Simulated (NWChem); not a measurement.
```
           SMILES   formula       geometry optimised at
-  --------------  --------  --------------------------
A       FB1COC=N1  C2H3BFNO               PBE0/def2-SVP
B   C[CH](C)[MgH]    C3H8Mg  B3LYP/6-31G* (spherical d)
C  [SiH3][Mg][Cl]  MgSiH3Cl               PBE0/def2-SVP
D          S[Se]S    H2SeS2  B3LYP/6-31G* (spherical d)
```

Q: Rank by dipole moment, lowest first, as NWChem gives it at BP86/6-31G*. Flexible species stand in one conformer each, which need not be the lowest.

A: D (0.21 D), B (0.70 D), C (1.64 D), A (2.30 D)
